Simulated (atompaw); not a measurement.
**Scattering properties, PAW (atompaw) potential for Cu (Z = 29)**

copper (Cu), PAW, made with atompaw 4.2.0.5 (PBE, scalar-relativistic). Core [Ar], reference 3d10 4s1 4p0. Waves: 4s (bound): rc 2.40 bohr; 4s channel at 0.1 Ry: rc 3.00 bohr; 4p (bound, empty): rc 3.00 bohr; 4p channel at 1.6 Ry: rc 3.00 bohr; 3d (bound): rc 1.80 bohr; 3d channel at 1.65 Ry: rc 1.80 bohr. Local part: bessel scheme, radius 2.70 bohr. Core correction: smooth core density matched at 2.55 bohr. Augmentation charge: sinc compensation charge, radius 2.55 bohr; PAW radius 3.00 bohr; waves and projectors: custom rrkj vanderbiltortho.

The phase is arctan(r·u′/u) with u = r·R(r), unwrapped; energies in Ry, scanned from -2 to 5 Ry. A pole is an energy at which the radial function vanishes at the test radius. The pseudo phase is shifted by a multiple of π to meet the all-electron one at the reference energy, and phase errors are pseudo minus all-electron; the curves can meet again beyond the range given. Levels narrower than the energy grid can be missing from the lists of poles.

For each channel, where are the poles, and over which energies does the pseudopotential scatter like the atom?

| channel | radius (bohr) | reference energy (Ry) | poles, all-electron | poles, pseudo | unbroken range about the reference energy with phases within 0.05 rad | phase error 1 Ry above the reference energy (rad) |
| --- | --- | --- | --- | --- | --- | --- |
| s | 3.02 | -0.34 | 0.52 | 0.52, 3.72 | below 1.9 | -0.000 |
| p | 3.02 | -0.05 | 1.37 | 1.37 | below 3.2 | -0.000 |
| d | 3.02 | -0.37 | -0.32, 2.95 | -0.32, 3.02 | below 4.1 | +0.008 |

Phases in the p channel:

| E (Ry) | all-electron | pseudo |
| --- | --- | --- |
| -2.00 | 1.319 | 1.319 |
| -1.52 | 1.276 | 1.275 |
| -1.04 | 1.200 | 1.200 |
| -0.56 | 1.032 | 1.032 |
| -0.08 | 0.399 | 0.399 |
| 0.40 | -1.031 | -1.032 |
| 0.88 | -1.429 | -1.429 |
| 1.36 | -1.570 | -1.570 |
| 1.84 | -1.658 | -1.658 |
| 2.32 | -1.744 | -1.745 |
| 2.80 | -1.867 | -1.875 |
| 3.28 | -2.155 | -2.220 |
| 3.76 | -3.263 | -3.627 |
| 4.24 | -4.227 | -4.365 |
| 4.72 | -4.472 | -4.550 |

The atompaw run behind this took 8 s (wall time) on one thread (processor not recorded).
